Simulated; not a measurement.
Initial-state core-level shifts of the einsteinium ion Es3+ when its valence configuration changes from [Rn] 5f10. Calculated with a radial shooting solver on a logarithmic mesh with Libxc functionals: scalar-relativistic Kohn-Sham, r2SCAN, spin-polarised, spherical densities, finite nucleus; open shells are filled with parallel spins first (spin-orbit coupling, left out, can overturn this in heavy ions); meta-GGA in the generalised Kohn-Sham scheme; Fermi nuclear charge, rms radius 5.85 fm (estimated from 0.836 A^(1/3) + 0.57 fm). Shifts are changes of the shell-averaged eigenvalues in eV (positive: less bound); the change of the density at the nucleus, which sets a Mossbauer isomer shift, is in e/bohr^3, on a base of 1.255e+07.

valence           3s       4d       4f       5s  density at nucleus
5f9 7s1       -8.590   -8.520   -8.552   -8.358                +735
5f9 6d1       -6.437   -6.378   -6.416   -6.232                +169
5f8 7s2      -17.912  -17.726  -17.796  -17.315               +1593
5f9.5 7p0.5   -5.027   -4.997   -5.012   -4.928                 +95
5f9 7p1      -10.151  -10.080  -10.113   -9.922                +199
5f8 7p2      -20.741  -20.553  -20.625  -20.148                +426
5f9.5 7s0.5   -4.243   -4.212   -4.228   -4.140                +353

Run times: 8 timed runs behind this took 0.24 to 0.28 s of wall time each (median 0.25 s), on one thread (processor not recorded).
